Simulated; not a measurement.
Task: These are the eigenvalues of the occupied orbitals of an atom or ion with whole-number occupations (hartree). Calculated with a radial shooting solver on a logarithmic mesh with Libxc functionals: scalar-relativistic Kohn-Sham, BLYP, spin-unpolarised, spherical densities, point nucleus.

| orbital | eigenvalue |
|---|---|
| 1s | -6396.291 |
| 2s | -1577.346 |
| 2p | -1318.759 |

Which element is it, and in what charge state? The configuration may be excited.

Result: Z = 105, dubnium, charge +96: Db96+ in [He] 2s2 2p5. The list shows which subshells hold electrons but not how many an open one holds; the 1s level, -6396.3 hartree, gives Z - s = 113.1 by -(Z - s)^2/2, which with screening and relativity narrows Z to a few neighbours, and the depths of the outer levels then fix element, charge and occupations together.

Cost: the calculation behind this took 0.04 s of wall time on one thread (processor not recorded).
